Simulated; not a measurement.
Results of a calculation; reference values are marked as such.
All-electron atom: Md IV in [Rn] 5f12. Level of theory: non-relativistic Kohn-Sham, B86b exchange with PBE correlation, spin-polarised, spherical densities, point nucleus; open shells are filled with parallel spins first (spin-orbit coupling, left out, can overturn this in heavy ions); relativity is left out, which matters for an element this heavy (a radial shooting solver on a logarithmic mesh with Libxc functionals).

Normalised radial functions P(r) = r R(r), r in bohr:

r	5f up
0.0006761	0.0000
0.0009163	0.0000
0.001242	0.0000
0.001683	0.0000
0.002281	0.0000
0.003091	0.0000
0.004189	0.0000
0.005723	0.0000
0.007757	0.0001
0.01051	0.0003
0.01425	0.0008
0.01931	0.0024
0.02617	0.0068
0.03547	0.0185
0.04806	0.0469
0.06514	0.1085
0.08828	0.2229
0.1196	0.3920
0.1622	0.5588
0.2198	0.5830
0.2978	0.3107
0.4037	-0.2530
0.5471	-0.8433
0.7474	-1.1160
1.013	-0.9738
1.373	-0.6368
1.86	-0.3205
2.521	-0.1198
3.417	-0.0306
4.631	-0.0046
6.276	-0.0003

5f up: eigenvalue -45.240 eV, 1 radial node at r = 0.357 bohr, <r> = 0.961 bohr, 90 % of the charge inside 1.50 bohr.

Cost: the calculation behind this needed 0.29 s on one thread (processor not recorded).
